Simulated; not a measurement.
Question: Cf2+, 96 electrons, occupied as [Rn] 5f9 6f1 (not the ground configuration). All-electron calculation, Dirac Kohn-Sham, OLYP, spin-unpolarised, spherical densities, finite nucleus; open shells are shared between the two j in proportion to 2j + 1; Fermi nuclear charge, rms radius 5.84 fm (estimated from 0.836 A^(1/3) + 0.57 fm). Program: a radial shooting solver on a logarithmic mesh with Libxc functionals. Some entries of the table are withheld. Estimate them.

| orbital | occ. | eigenvalue (eV) | <r^2> (bohr^2) |
|---|---|---|---|
| 1s1/2 | 2 | -135119.1 | 0.0002182 |
| 2s1/2 | 2 | -25891.66 | 0.003177 |
| 2p1/2 | 2 | -25058.96 | (1) |
| 2p3/2 | 4 | -19794.70 | (2) |
| 3s1/2 | 2 | -6685.961 | 0.02061 |
| 3p1/2 | 2 | -6297.740 | 0.01835 |
| 3p3/2 | 4 | -5064.437 | 0.02439 |
| 3d3/2 | 4 | -4450.374 | 0.01814 |
| 3d5/2 | 6 | -4209.473 | 0.01973 |
| 4s1/2 | 2 | -1782.424 | 0.09424 |
| 4p1/2 | 2 | -1602.424 | 0.09311 |
| 4p3/2 | 4 | -1270.404 | 0.1192 |
| 4d3/2 | 4 | -984.7994 | 0.1165 |
| 4d5/2 | 6 | -925.1276 | 0.1245 |
| 4f5/2 | 6 | -548.4743 | 0.1139 |
| 4f7/2 | 8 | -532.0970 | 0.1176 |
| 5s1/2 | 2 | -424.6570 | 0.3889 |
| 5p1/2 | 2 | -351.0606 | 0.4156 |
| 5p3/2 | 4 | -266.4360 | 0.5324 |
| 5d3/2 | 4 | -158.3203 | 0.6489 |
| 5d5/2 | 6 | -145.6940 | 0.6972 |
| 6s1/2 | 2 | -79.1397 | 1.853 |
| 6p1/2 | 2 | (3) | 2.273 |
| 6p3/2 | 4 | (4) | 3.095 |
| 5f5/2 | 3.85714 | -28.6166 | 1.478 |
| 5f7/2 | 5.14286 | -26.8601 | 1.568 |
| 6f5/2 | 0.428571 | -6.0882 | 38.23 |
| 6f7/2 | 0.571429 | -6.0586 | 38.77 |

Answer: 
(1) 2p1/2 <r^2> (bohr^2): 0.002152
(2) 2p3/2 <r^2> (bohr^2): 0.003309
(3) 6p1/2 eigenvalue (eV): -56.9561
(4) 6p3/2 eigenvalue (eV): -42.9600

The calculation behind this took 0.33 s on one thread of Arm Neoverse N1. The host was shared, so the time is rough.
